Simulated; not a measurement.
Consider the redistribution: `C[Si](N)(F)Cl` + `C[O][ZnH]` → `C[SiH](N)Cl` + `C[O][Zn][F]`.

Calculated with an electronic-structure code (gas phase, PBE0-D4/def2-TZVP geometries, no zero-point term in ΔE). CCSD(T)/CBS adds triple-zeta CCSD(T) − MP2 to the extrapolated MP2 energy (def2 sets, frozen cores). Functionals use def2-TZVPP. Scalar relativity is left out up to krypton. Each species was taken in one conformer, which may not be the lowest.

```csv
level,ΔE (kJ/mol)
r2SCAN,102.8
CCSD/CBS(def2),91.3
```

**Question.** What does CCSD(T)/CBS give? (Estimate.)

**Answer.** The calculation gave: +91.6 kJ/mol. The listed levels differ from it by 11.2, -0.3 kJ/mol.

Largest T1 diagnostic among the species: 0.017.

At CCSD(T), def2-SVP lies −8.8 kJ/mol from the extrapolated value and def2-TZVPP +7.0 kJ/mol. The D4 term adds +3.7 kJ/mol with B3LYP and +1.9 kJ/mol with PBE0; it sums over pairs of atoms, weighted by their polarisabilities, and B3LYP, whose exchange is more repulsive, gets the larger term. From BLYP to BHLYP (50 % exact exchange), in def2-TZVPP and without D4, ΔE moves by +10.2 kJ/mol.

B3LYP here is the variant with VWN-RPA as its local correlation; programs differ in this.

Wall times of runs on species here: PBE0-D4/def2-TZVP vibrational analysis (3 runs), 59 s to 3.4 min each. They ran on 2 to 4 threads of AMD EPYC 7R13 (where recorded), plus one NVIDIA H100 GPU for one of the runs. Some shared hosts and GPUs; development build.
